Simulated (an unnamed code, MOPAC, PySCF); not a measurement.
System: tert-butylsilane, C4H12Si (charge 0, singlet). SMILES: CC(C)(C)[SiH3]
Structure (B3LYP-D3(BJ)/def2-TZVP (unnamed code) minimum search):
```
C
C 1 1.5358
H 2 1.0923 1 111.73
H 2 1.0923 3 107.92 1 123.22
H 2 1.0951 3 107.55 4 115.76
C 1 1.5358 2 109.63 3 -59.29
H 6 1.0923 1 111.73 2 59.29
H 6 1.0923 7 107.92 1 -123.22
H 6 1.0951 7 107.55 8 -115.76
C 1 1.5358 2 109.63 3 -179.68
H 10 1.0923 1 111.73 2 -59.29
H 10 1.0923 11 107.92 1 123.22
H 10 1.0951 11 107.55 12 115.76
Si 1 1.8968 2 109.31 3 60.51
H 14 1.4846 1 110.36 2 -60.00
H 14 1.4846 15 108.57 1 121.07
H 14 1.4846 15 108.57 16 117.85
```
Charge 0, spin multiplicity 1.

Quantity: vertical ionisation energy to the doublet, in eV. Terms: non-relativistic; frozen cores in correlated levels; UHF or UKS for open shells; no dispersion term unless named; each state is the SCF solution reached for its charge and spin; 6-311+G** with 5d, 6d on Na to Ar in the unnamed code; spin-orbit terms left out; PM7 with its own dispersion and hydrogen-bond terms; six Cartesian d functions in 6-31G* and its kin unless marked 5d. Ab initio and DFT rows: single points at B3LYP-D3(BJ) geometries (unnamed code). Semi-empirical rows: differences of heats of formation at the shared geometry for vertical values.

```tsv
level	program	vertical ionisation energy to the doublet (eV)
AM1	MOPAC	9.98
PM3	MOPAC	9.86
PM6	MOPAC	9.08
PM7	MOPAC	9.62
MNDO	MOPAC	10.02
B3LYP/STO-3G	unnamed code	8.64
B3LYP/6-31G*	unnamed code	9.71
M06-2X/6-31G* (5d)	PySCF	9.93
MP2/6-31G*	unnamed code	9.77
MP2/6-311+G**	unnamed code	10.05
PBE/def2-TZVPD	unnamed code	9.54
```

No value to compare with is used here. The 10 habitual levels span 8.64 (B3LYP/STO-3G) to 10.05 eV (MP2/6-311+G**); PBE/def2-TZVPD gives 9.54.

The levels are drawn from those run, B3LYP/6-31G* more often than the rest, none by its result; left out are runs that failed, that the program found above a lower state of the same kind, or whose <S^2> lies over 0.5 above the pure value.
